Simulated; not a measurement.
Question: Coherent X-ray form factor from a spherical all-electron density. All-electron calculation, scalar-relativistic Kohn-Sham, PBE, spin-unpolarised, spherical densities, point nucleus. Program: a radial shooting solver on a logarithmic mesh with Libxc functionals.

| sin(theta)/lambda (1/angstrom) | f0 (electrons) |
|---|---|
| 0.05 | 60.889 |
| 0.1 | 60.558 |
| 0.15 | 60.012 |
| 0.2 | 59.262 |
| 0.25 | 58.319 |
| 0.3 | 57.199 |
| 0.4 | 54.504 |
| 0.5 | 51.337 |
| 0.6 | 47.870 |
| 0.8 | 40.673 |
| 1 | 33.950 |
| 1.25 | 27.064 |
| 1.5 | 22.082 |
| 2 | 16.457 |

The species is in the configuration that NIST lists as its ground one. Which atom or ion scatters so?

Answer: The radium ion Ra27+, [Kr] 4d10 4f14 5s1. Extrapolating in s^2 from the first two rows gives f0(0) = 61.0, near the electron count 61; among species with that count, the fall with angle is slower the higher Z, and the table is that of Z = 88; from so few rows the species is fixed only to a neighbour or two.

The run behind this took 0.15 s on one thread (processor not recorded).
